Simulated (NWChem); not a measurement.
```csv
,SMILES,formula,geometry optimised at
A,[TiH3][CH3],CH6Ti,PBE0/def2-SVP
B,[BeH][S]C,CH4BeS,PBE-D3(BJ)/def2-SVP
C,C[Si](Cl)(Cl)Cl,CH3Cl3Si,PBE0/def2-SVP
D,C1(=O)C=CN=C1,C4H3NO,PBE0/def2-SVP
```

Rank by lowest singlet excitation energy, lowest first, as NWChem gives it at PBE/6-31G*, TDA. Flexible species stand in one conformer each, which need not be the lowest.

D (1.83 eV), A (3.38 eV), B (4.25 eV), C (6.99 eV)
